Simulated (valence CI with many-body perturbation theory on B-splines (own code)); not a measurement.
**E1 line list for Rn5+**

Method: valence CI with perturbative core correlation (CI+MBPT): three valence electrons over a frozen Dirac-Fock core [Xe] 4f14 5d10, radial functions for each j: 11 s, 11 p, 10 d, 8 f, 5 g, 2 h, with the one-electron correlation potential Σ1 (screened to all orders), the two-electron term Σ2, the three-electron term Σ3, Breit, model QED; selected single and double excitations, second order for the rest, scaled by the run's own slope (own B-spline code, finite nucleus).

Against measured spectra of neutral and singly charged lanthanides and actinides this method errs by a few hundred cm⁻¹ within a configuration and by up to about 5,000 between configurations. No measured spectrum was set against this ion. As an estimate, levels hold to about 250 cm⁻¹ or 0.2 % of their energy and the worst to 1 %, as in measured heavy ions of charge 2 to 7; those with d or f electrons hold less well. The list stops below the first excitations out of the core.

Lines 1 to 50 of 58 in falling wavelength, among levels below 286290 cm⁻¹, chosen from the strongest by gf and those to the six lowest levels. Wavelengths and rates use the calculated energies, so an error of 400 cm⁻¹ moves a line at 2051 nm by 8.2 % and its rate by three times that or more. Electric multipoles are in the length gauge, E1 and E2 with the static RPA response of the core. Weak lines are less certain than strong ones. Lines between different terms over intervals too small for the method are left out, as are lines whose strength nearly cancels. The highest levels of a list are the least certain.

Levels are named by their leading jj configuration (3d3/2^4 stands for four electrons in 3d with j = 3/2), which in mixed levels can hold well under half, so a name can repeat and another be missing. Letters in brackets count levels of one name in rising energy.

| λ vac (nm) | Upper | Lower | A (s⁻¹) | S (a.u.) with core polarisation | S without |
| --- | --- | --- | --- | --- | --- |
| 2051 | (5f5/2 6s^2) J=5/2 | (6s^2 6d3/2) J=3/2 | 1.64e+05 | 4.19e+00 | 4.80e+00 |
| 1957 | (6s^2 6d5/2) J=5/2 | (5f7/2 6s^2) J=7/2 | 2.02e+05 | 4.49e+00 | 5.00e+00 |
| 1613 | (6s^2 6d5/2) J=5/2 | (5f5/2 6s^2) J=5/2 | 1.67e+04 | 2.08e-01 | 2.31e-01 |
| 695.5 | (5f5/2 6s^2) J=5/2 | (6s 6p3/2^2) J=5/2 | 1.46e+05 | 1.46e-01 | 1.75e-01 |
| 646.5 | (5f7/2 6s^2) J=7/2 | (6s 6p3/2^2) J=5/2 | 2.58e+06 | 2.76e+00 | 3.24e+00 |
| 582.2 | (6s 6p3/2^2) J=3/2 | (5f5/2 6s^2) J=5/2 | 3.71e+05 | 1.45e-01 | 1.50e-01 |
| 256.9 | (6s^2 7p1/2) J=1/2 | (6s^2 7s) J=1/2 | 2.41e+08 | 4.03e+00 | 4.28e+00 |
| 250.6 | (5f5/2 6s^2) J=5/2 | (6s 6p1/2 6p3/2) J=3/2 [b] | 2.03e+07 | 9.46e-01 | 1.17e+00 |
| 239.3 | (6s^2 7p1/2) J=1/2 | (6s 6p3/2^2) J=3/2 | 2.01e+07 | 2.72e-01 | 2.73e-01 |
| 220.0 | (6s^2 7p1/2) J=1/2 | (6s 6p3/2^2) J=1/2 | 1.88e+08 | 1.98e+00 | 2.13e+00 |
| 196.4 | (6p1/2^2 6p3/2) J=3/2 | (6s^2 7s) J=1/2 | 8.36e+07 | 1.25e+00 | 1.35e+00 |
| 186.4 | (5f5/2 6s^2) J=5/2 | (6s 6p1/2 6p3/2) J=5/2 | 1.55e+06 | 2.97e-02 | 3.77e-02 |
| 185.9 | (6p1/2^2 6p3/2) J=3/2 | (6s 6p3/2^2) J=3/2 | 3.72e+06 | 4.72e-02 | 6.17e-02 |
| 185.4 | (6s^2 7p3/2) J=3/2 | (6s^2 7s) J=1/2 | 5.07e+08 | 6.38e+00 | 6.67e+00 |
| 182.7 | (5f7/2 6s^2) J=7/2 | (6s 6p1/2 6p3/2) J=5/2 | 2.19e+07 | 5.28e-01 | 6.58e-01 |
| 176.1 | (6s^2 7p3/2) J=3/2 | (6s 6p3/2^2) J=3/2 | 9.91e+05 | 1.07e-02 | 7.44e-03 |
| 174.0 | (6p1/2^2 6p3/2) J=3/2 | (6s 6p3/2^2) J=1/2 | 4.43e+07 | 4.62e-01 | 4.58e-01 |
| 165.4 | (6s^2 7p3/2) J=3/2 | (6s 6p3/2^2) J=1/2 | 3.61e+08 | 3.22e+00 | 3.44e+00 |
| 165.0 | (6s 6p1/2^2) J=1/2 | (6s^2 6p3/2) J=3/2 | 4.77e+06 | 2.12e-02 | 3.30e-02 |
| 156.7 | (5f5/2 6s^2) J=5/2 | (6s 6p1/2 6p3/2) J=3/2 [a] | 2.88e+06 | 3.29e-02 | 4.17e-02 |
| 156.6 | (6s^2 7p1/2) J=1/2 | (6s^2 6d3/2) J=3/2 | 1.03e+09 | 3.91e+00 | 3.93e+00 |
| 154.4 | (6p1/2^2 6p3/2) J=3/2 | (6s^2 6d5/2) J=5/2 | 1.17e+08 | 8.51e-01 | 8.68e-01 |
| 147.6 | (6s^2 7p3/2) J=3/2 | (6s^2 6d5/2) J=5/2 | 6.82e+08 | 4.33e+00 | 4.23e+00 |
| 131.9 | (6p1/2^2 6p3/2) J=3/2 | (6s^2 6d3/2) J=3/2 | 9.96e+06 | 4.51e-02 | 2.97e-02 |
| 126.8 | (6s^2 7p3/2) J=3/2 | (6s^2 6d3/2) J=3/2 | 1.58e+08 | 6.36e-01 | 6.56e-01 |
| 117.2 | (6p1/2^2 6p3/2) J=3/2 | (6s 6p3/2^2) J=5/2 | 4.32e+07 | 1.37e-01 | 9.72e-02 |
| 113.2 | (6s^2 7p3/2) J=3/2 | (6s 6p3/2^2) J=5/2 | 6.50e+08 | 1.86e+00 | 1.88e+00 |
| 110.2 | (6s^2 7p1/2) J=1/2 | (6s 6p1/2 6p3/2) J=1/2 | 1.21e+05 | 1.60e-04 | 1.12e-04 |
| 109.1 | (6s 6p1/2 6p3/2) J=3/2 [a] | (6s^2 6p3/2) J=3/2 | 3.47e+07 | 8.90e-02 | 1.40e-01 |
| 101.1 | (6s^2 7p1/2) J=1/2 | (6s 6p1/2 6p3/2) J=3/2 [b] | 4.16e+08 | 4.25e-01 | 4.27e-01 |
| 98.24 | (6s 6p1/2 6p3/2) J=5/2 | (6s^2 6p3/2) J=3/2 | 2.07e+08 | 5.82e-01 | 9.52e-01 |
| 97.33 | (6p1/2^2 6p3/2) J=3/2 | (6s 6p1/2 6p3/2) J=1/2 | 1.04e+08 | 1.88e-01 | 3.59e-01 |
| 94.81 | (6s 6p1/2^2) J=1/2 | (6s^2 6p1/2) J=1/2 | 4.79e+08 | 4.03e-01 | 6.14e-01 |
| 94.56 | (6s^2 7p3/2) J=3/2 | (6s 6p1/2 6p3/2) J=1/2 | 6.27e+07 | 1.05e-01 | 1.64e-01 |
| 90.20 | (6p1/2^2 6p3/2) J=3/2 | (6s 6p1/2 6p3/2) J=3/2 [b] | 2.82e+08 | 4.09e-01 | 6.34e-01 |
| 86.55 | (6s 6p1/2 6p3/2) J=3/2 [b] | (6s^2 6p3/2) J=3/2 | 3.90e+08 | 4.99e-01 | 7.22e-01 |
| 81.45 | (6s^2 7p1/2) J=1/2 | (6s 6p1/2 6p3/2) J=3/2 [a] | 2.55e+07 | 1.36e-02 | 1.34e-02 |
| 80.87 | (6s 6p1/2 6p3/2) J=1/2 | (6s^2 6p3/2) J=3/2 | 6.69e+08 | 3.49e-01 | 5.34e-01 |
| 80.25 | (6p1/2^2 6p3/2) J=3/2 | (6s 6p1/2 6p3/2) J=5/2 | 1.06e+09 | 1.08e+00 | 1.80e+00 |
| 78.36 | (6s^2 7p3/2) J=3/2 | (6s 6p1/2 6p3/2) J=5/2 | 1.11e+09 | 1.06e+00 | 1.35e+00 |
| 74.20 | (6p1/2^2 6p3/2) J=3/2 | (6s 6p1/2 6p3/2) J=3/2 [a] | 5.66e+08 | 4.56e-01 | 6.77e-01 |
| 73.26 | (6s 6p1/2 6p3/2) J=3/2 [a] | (6s^2 6p1/2) J=1/2 | 1.42e+07 | 1.10e-02 | 1.68e-02 |
| 72.58 | (6s^2 7p3/2) J=3/2 | (6s 6p1/2 6p3/2) J=3/2 [a] | 1.56e+08 | 1.18e-01 | 1.71e-01 |
| 70.89 | (6s 6p3/2^2) J=5/2 | (6s^2 6p3/2) J=3/2 | 8.99e+07 | 9.48e-02 | 6.45e-02 |
| 66.42 | (6s^2 6d3/2) J=3/2 | (6s^2 6p3/2) J=3/2 | 2.34e+07 | 1.35e-02 | 4.08e-03 |
| 65.02 | (6s^2 7p1/2) J=1/2 | (6s 6p1/2^2) J=1/2 | 1.74e+07 | 4.72e-03 | 5.94e-03 |
| 62.34 | (6s 6p1/2 6p3/2) J=3/2 [b] | (6s^2 6p1/2) J=1/2 | 2.86e+09 | 1.37e+00 | 2.06e+00 |
| 61.87 | (6s^2 6d5/2) J=5/2 | (6s^2 6p3/2) J=3/2 | 1.49e+10 | 1.05e+01 | 1.37e+01 |
| 60.31 | (6p1/2^2 6p3/2) J=3/2 | (6s 6p1/2^2) J=1/2 | 1.54e+09 | 6.66e-01 | 9.72e-01 |
| 59.33 | (6s 6p1/2 6p3/2) J=1/2 | (6s^2 6p1/2) J=1/2 | 1.26e+10 | 2.60e+00 | 3.78e+00 |

The calculation behind this took 2.2 min on one thread of Intel Xeon at 2.3 GHz. The host was shared with other jobs, which can slow a run.
